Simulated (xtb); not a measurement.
H₅O₇Si₂, charge -1, singlet, at the geometry of the source list (a state made from the parent by changing its charge). Base run: GFN2-xTB (xtb).

xtb was given this input:
```
$ xtb mol.xyz --gfn 2 --chrg -1 --json

# file mol.xyz
14

O     -1.22290000     0.87250000     1.46160000
Si    -1.36670000    -0.31270000     0.48050000
O     -2.57040000    -0.23750000    -0.67540000
O     -1.63350000    -1.79030000     1.16750000
O      0.01350000    -0.54220000    -0.46130000
Si     1.35180000     0.32280000    -0.29640000
O      1.13710000     1.52070000     0.76760000
O      2.61180000    -0.66620000     0.07660000
O      1.85180000     0.93060000    -1.74200000
H     -2.45290000     0.48340000    -1.28590000
H     -1.85470000    -2.45590000     0.52360000
H      0.22360000     1.40400000     1.18110000
H      2.38490000    -1.33880000     0.70980000
H      1.52630000     1.80970000    -1.90720000
```

Each row names what was changed in the base input (with any setting that the change needs).

| change | ΔE vs base (kJ/mol) | HOMO-LUMO gap (eV) | G_solv (kcal/mol) | SCF cycles |
|---|---|---|---|---|
| base | 0.00 | 8.70 | - | 13 |
| alpb = hexane | -105.1 | 8.78 | -25.40 | 13 |
| etemp = 1000 | 0.00 | 8.70 | - | 13 |
| etemp = 5000 | -0.01 | 8.70 | - | 13 |
| alpb = acetonitrile | … | … | … | 13 |
| acc = 1000 | 0.23 | 8.74 | - | 7 |
| alpb = acetone | … | … | … | 13 |

Fill in the missing entries.


- alpb = acetonitrile, ΔE vs base (kJ/mol): -264.0
- alpb = acetonitrile, HOMO-LUMO gap (eV): 8.90
- alpb = acetonitrile, G_solv (kcal/mol): -65.21
- alpb = acetone, ΔE vs base (kJ/mol): -253.8
- alpb = acetone, HOMO-LUMO gap (eV): 8.87
- alpb = acetone, G_solv (kcal/mol): -62.54

ALPB and GBSA are two models with their own fitted parameters for each solvent, which aren't always the measured dielectric constant.
